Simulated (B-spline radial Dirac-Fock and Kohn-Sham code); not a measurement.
## How the binding energies of Cf⁸²⁺ add up

System: Cf⁸²⁺, 1s2 2s2 2p6 3s2 3p4; nuclear rms radius 5.8435 fm (A = 251).

The run's input, task.json:

```json
{"items": [{
  "Z": 98,
  "q": 82,
  "cfg": [[1, 0, 2], [2, 0, 2], [2, 1, 6], [3, 0, 2], [3, 1, 4]],
  "A": 251,
  "rrms": 5.8435,
  "do": ["binding"]
}]}
```

Run with: `python xray_run.py task.json out`

These are calculated numbers from a radial finite-basis atomic code; the model is ΔSCF Dirac-Fock with Breit, self-energy and vacuum polarisation, finite nucleus, configuration average. Electron correlation is not included. Energies are counted from the vacuum level. Subshells whose hole state is unreliable or did not converge are left out.

All terms are in eV, carry their sign (relaxation lowers the binding energy) and add up to the binding energy; ⟨r⟩ is the mean radius of the orbital in the initial state.

| subshell | −ε (Koopmans) | relaxation | Breit | self-energy | vacuum polarisation | binding energy | ⟨r⟩ (bohr) |
| --- | --- | --- | --- | --- | --- | --- | --- |
| K (1s) | 143893.1 | -40.46 | -594.16 | -444.91 | 122.31 | 142935.9 | 0.012 |
| L1 (2s) | 33822.7 | -8.09 | -75.14 | -77.91 | 20.82 | 33682.4 | 0.051 |
| L2 (2p1/2) | 32996.0 | -11.39 | -122.88 | -10.06 | 3.18 | 32854.9 | 0.041 |
| M1 (3s) | 13426.7 | -0.93 | -18.67 | -20.84 | 5.58 | 13391.9 | 0.126 |
| M2,3 (3p) | 12154.1 | -0.95 | -19.68 | -3.08 | 0.25 | 12130.6 | 0.133 |

For the deepest level, K (1s), the Breit terms make up -0.416 % of the binding energy, QED -0.226 % and orbital relaxation -0.028 %.

Going to the tabulated ground configuration of the next ion removes an electron from M2,3 (3p), computed at 12130.6 eV. NIST lists 11650 ± 170 eV as the ionisation energy of this species (theoretical), -480.61 eV from the computed value. Where a p, d or f shell is open in either ion the computed value averages over both j values and all terms, while the table refers to the lowest levels; that difference holds spin-orbit splitting (largest in heavy or highly charged ions), term energies where several electrons share open shells, and correlation, and it can reach 10 % or more.
